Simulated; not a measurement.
Harmonic frequencies (cm⁻¹) at PBE0-D4/def2-TZVP from the program: 61, 81, 88, 106, 150, 298, 330, 396, 398, 538, 553, 630, 639, 667, 720, 731, 872, 884, 916, 955, 1049, 1212, 1932, 1939, 1946, 2201, 2219, 2226, 2550, 2614.

(1) Which molecule is it?
A. `B[B]([SiH3])[SnH3]`
B. `CC(F)(F)[SeH]`
C. `C=C(O)BCl`
D. `N=C(F)BS`

## Answers

(1) A.

Wall-clock times of runs on species here: PBE0-D4/def2-TZVP vibrational analysis (4 runs), 83 s to 4 min each. They ran on 2 to 4 threads of various Arm Neoverse and Intel Xeon processors (where recorded). Some shared hosts; development build.
